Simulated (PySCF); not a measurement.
**Ionisation energy along the 13-electron series**

Calculated with PySCF 2.14 and a two-component X2C-1e Hamiltonian (Gaussian nucleus, no Breit or QED terms), each ion in its own even-tempered basis scaled to its charge; GMP2 freezes 1s2 and drops the highest virtual spinors. Values in eV. NIST values: (m) measured, (s) semi-empirical, (t) theoretical.

```tsv
ion	configuration	GHF (spin-free)	GMP2 (spin-free)	GHF (screened spin-orbit)	GMP2 (screened spin-orbit)	NIST
Db⁹²⁺	[Ne] 3s2 3p1	14819.5	14820.4	16425.4	16425.0	16400 ± 400 (t)
Sg⁹³⁺	[Ne] 3s2 3p1	15157.2	15158.0	16852.5	16852.1	16800 ± 400 (t)
Bh⁹⁴⁺	[Ne] 3s2 3p1	15499.6	15500.4	17289.2	17288.8	17300 ± 400 (t)
```

Between Z = 105 and Z = 107 the GMP2 (screened spin-orbit) value grows as Z to the power 2.72.
